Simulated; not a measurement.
Bh, 107 electrons, occupied as [Rn] 5f14 6d3 7s2 7p2 (not the ground configuration). All-electron calculation, scalar-relativistic Kohn-Sham, PBE, spin-polarised, spherical densities, point nucleus; open shells are filled with parallel spins first (spin-orbit coupling, left out, can overturn this in heavy ions). Program: a radial shooting solver on a logarithmic mesh with Libxc functionals.

Local quantities along the radius. ELF = 1/(1 + alpha^2) is the electron localisation function; alpha = (tau - tau_W)/tau_unif compares the Pauli kinetic energy density with that of the uniform gas (summed over spins); 4 pi r^2 rho is in e/bohr. tau is taken from the large components.

r (bohr),ELF,alpha,4 pi r^2 rho
0.0006515,1.000,0.01325,33.77
0.0009044,1.000,0.01660,48.02
0.001256,1.000,0.02165,66.79
0.001743,0.999,0.02979,90.09
0.002419,0.998,0.04404,116.5
0.003359,0.995,0.07157,142.1
0.004625,0.984,0.1290,160.1
0.006421,0.932,0.2702,164.5
0.008913,0.721,0.6223,153.5
0.01237,0.394,1.239,140.1
0.01718,0.367,1.313,150.1
0.02384,0.629,0.7684,191.5
0.0331,0.752,0.5738,221.0
0.04595,0.539,0.9247,195.0
0.06379,0.359,1.336,176.5
0.08855,0.650,0.7338,214.8
0.1229,0.585,0.8427,188.7
0.1706,0.350,1.362,145.8
0.235,0.689,0.6725,167.2
0.3262,0.493,1.013,102.5
0.4528,0.394,1.241,64.15
0.6286,0.635,0.7586,60.30
0.8727,0.479,1.042,34.68
1.211,0.503,0.9947,17.40
1.682,0.384,1.267,7.097
2.334,0.353,1.352,3.117
3.241,0.561,0.8849,1.613
4.499,0.536,0.9304,0.6120
6.245,0.289,1.567,0.1387
8.669,0.045,4.598,0.01611
12.03,0.001,30.85,0.0006310

On this mesh the ELF has minima near r = 0.015, 0.064, 0.17, 0.39, 1.0, 2.0 bohr, which separate the shells, and maxima near 0.033 (0.75), 0.10 (0.70), 0.23 (0.69), 0.63 (0.63), 1.2 (0.50), 3.8 (0.58).

Cost: the run behind this took 0.47 s of wall time on one thread (processor not recorded).
